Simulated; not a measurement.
Species: No III. Configuration: [Rn] 5f13 7s1 (not the ground configuration). Calculated with a radial shooting solver on a logarithmic mesh with Libxc functionals: scalar-relativistic Kohn-Sham, PBE, spin-polarised, spherical densities, finite nucleus; open shells are filled with parallel spins first (spin-orbit coupling, left out, can overturn this in heavy ions); Fermi nuclear charge, rms radius 5.9 fm (estimated from 0.836 A^(1/3) + 0.57 fm).

X-ray form factor f0, the Fourier transform of the density (f0(0) = 100):

sin(theta)/lambda (1/angstrom)  f0 (electrons)
0.05                                    98.964
0.1                                     96.132
0.15                                    92.111
0.2                                     87.481
0.25                                    82.651
0.3                                     77.884
0.4                                     69.146
0.5                                     61.829
0.6                                     55.835
0.8                                     46.696
1                                       40.033
1.25                                    33.764
1.5                                     28.753
2                                       20.996

Run time: the run behind this took 0.3 s of wall time on one thread (processor not recorded).
